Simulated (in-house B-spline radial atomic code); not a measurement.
## Lv II (Lv+): [Xe] (4f5/2)6 (4f7/2)7 5d10 5f14 6s2 6p6 6d10 7s2 7p4 (with a hole in an inner shell)

All numbers are computed (Dirac-Kohn-Sham PBE, spherical fractional occupations; Fermi nucleus of rms radius 6.12259 fm) with an all-electron radial atomic-structure program (B-spline basis), not measured.

Z_r = [3n² - l(l+1)]/(2<r>); Z_e = n√(-2ε); the last column is Slater's effective charge. Values are occupation-weighted means over j. An effective charge above Z reflects the relativistic contraction of the inner shells.

| shell | electrons | ε (eV) | <r> (bohr) | Z_r | Z_e | Slater |
| --- | --- | --- | --- | --- | --- | --- |
| 1s | 2 | -211040 | 0.009155 | 163.85 | 124.54 | 115.70 |
| 2s | 2 | -43710 | 0.03748 | 160.07 | 113.36 | 111.85 |
| 2p | 6 | -33904 | 0.03809 | 131.28 | 99.84 | 111.85 |
| 3s | 2 | -11865 | 0.1 | 134.96 | 88.59 | 104.75 |
| 3p | 6 | -9211 | 0.1087 | 114.96 | 78.06 | 104.75 |
| 3d | 10 | -7005.7 | 0.1036 | 101.31 | 68.07 | 94.85 |
| 4s | 2 | -3493 | 0.2144 | 111.94 | 64.09 | 88.25 |
| 4p | 6 | -2616.3 | 0.2394 | 96.09 | 55.47 | 88.25 |
| 4d | 10 | -1819.5 | 0.2522 | 83.27 | 46.26 | 76.85 |
| 4f | 13 | -1221.7 | 0.2383 | 75.54 | 37.90 | 65.80 |
| 5s | 2 | -962.83 | 0.4201 | 89.26 | 42.06 | 59.20 |
| 5p | 6 | -660.77 | 0.4819 | 75.75 | 34.84 | 59.20 |
| 5d | 10 | -373.25 | 0.5485 | 62.90 | 26.19 | 45.85 |
| 6s | 2 | -207.06 | 0.8345 | 64.71 | 23.41 | 27.35 |
| 5f | 14 | -147.52 | 0.6286 | 50.11 | 16.46 | 34.45 |
| 6p | 6 | -118.63 | 1.017 | 52.12 | 17.72 | 27.35 |
| 6d | 10 | -38.862 | 1.359 | 37.54 | 10.14 | 13.85 |
| 7s | 2 | -31.426 | 1.887 | 38.96 | 10.64 | 7.95 |
| 7p | 4 | -14.463 | 2.657 | 27.28 | 7.22 | 7.95 |

The least bound orbital is 7p3/2 at -11.72 eV, and it is also the most diffuse (<r> = 2.899 bohr). The part-filled 4f shell lies below the filled 7s shell in orbital energy.

Timing: the calculation behind this needed 1.9 s (wall time) on one thread (processor not recorded).
